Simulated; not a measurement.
Species: the rutherfordium ion Rf4+. Configuration: [Rn] 5f14 (the NIST ground configuration).

Method: Dirac Kohn-Sham, PBE, spin-unpolarised, spherical densities, finite nucleus; Fermi nuclear charge, rms radius 5.95 fm (estimated from 0.836 A^(1/3) + 0.57 fm); computed with a radial shooting solver on a logarithmic mesh with Libxc functionals.

Energy parts (hartree):
part                        energy
total                  -38710.2119
kinetic                 51351.5207
electron-nucleus      -103464.2831
Hartree                 14007.1922
exchange-correlation     -604.6417

Orbitals (lengths in bohr, moments of r in powers of bohr; r(90%) holds 90 % of the orbital's charge):
orbital,occ.,eigenvalue (hartree),r(90%),<r^2>
1s1/2,2,-5775.520,0.0212,0.0001814
2s1/2,2,-1134.219,0.0741,0.002613
2p1/2,2,-1100.802,0.0632,0.001736
2p3/2,4,-836.5147,0.0792,0.002888
3s1/2,2,-298.1333,0.180,0.01705
3p1/2,2,-282.2745,0.172,0.01506
3p3/2,4,-219.4679,0.202,0.02105
3d3/2,4,-194.5897,0.179,0.01555
3d5/2,6,-182.9225,0.187,0.01710
4s1/2,2,-82.24841,0.374,0.07726
4p1/2,2,-74.72078,0.374,0.07571
4p3/2,4,-57.37432,0.429,0.1007
4d3/2,4,-45.55696,0.429,0.09710
4d5/2,6,-42.55535,0.444,0.1045
4f5/2,6,-26.98777,0.433,0.09257
4f7/2,8,-26.13493,0.440,0.09593
5s1/2,2,-20.54047,0.741,0.3097
5p1/2,2,-17.34017,0.766,0.3268
5p3/2,4,-12.69447,0.884,0.4350
5d3/2,4,-8.02167,0.976,0.5147
5d5/2,6,-7.34333,1.02,0.5577
5f5/2,6,-2.11110,1.44,1.009
5f7/2,8,-2.00036,1.48,1.071
6s1/2,2,-4.23380,1.62,1.450
6p1/2,2,-3.22945,1.79,1.745
6p3/2,4,-2.45175,2.14,2.491

The highest occupied level is 5f7/2 at -54.432 eV. Summed over all electrons, <r^2> = 42.77 bohr^2, which gives a Langevin (diamagnetic) susceptibility term of -33.9 x 10^-6 cm^3/mol.

The run behind this took 0.18 s on one thread (processor not recorded).
